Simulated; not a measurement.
Calculated with an electronic-structure code (gas phase, PBE0-D4/def2-TZVP geometries, no zero-point term in ΔE). CCSD(T)/CBS is the MP2 limit (def2-TZVPP, def2-QZVPP) plus CCSD(T) − MP2 in def2-TZVPP, frozen cores. Functionals use def2-TZVPP. Scalar relativity is left out up to krypton. Each species was taken in one conformer, which may not be the lowest.

Reaction (redistribution): `C[CH2][Zn][SH]` + `B[SiH]1BO1` → `[BH2][Zn][CH2]C` + `S[SiH]1BO1`

| level | ΔE (kJ/mol) |
| --- | --- |
| B2PLYP | 63.7 |
| MP2/def2-TZVPP | 55.4 |

Question: What does CCSD(T)/CBS give? (Best estimate.)

Answer: Computed: +62.8 kJ/mol. The listed levels differ from it by 0.9, -7.4 kJ/mol.

Largest T1 diagnostic among the species: 0.021, so the coupled-cluster value is less sure than usual.

In def2-TZVPP, CCSD(T) changes the Hartree–Fock value by −3.2 kJ/mol (the triples alone add +1.4 kJ/mol) and MP2 by −7.7 kJ/mol. From PBE to PBE0 (25 % exact exchange), in def2-TZVPP and without D4, ΔE moves by −5.0 kJ/mol.

Wall times of runs on species here: PBE0-D4/def2-TZVP vibrational analysis (3 runs), 89 s to 7.7 min each. They ran on 2 threads of Arm Neoverse V1 or Intel Xeon Platinum 8488C (where recorded). Some shared hosts; development build.
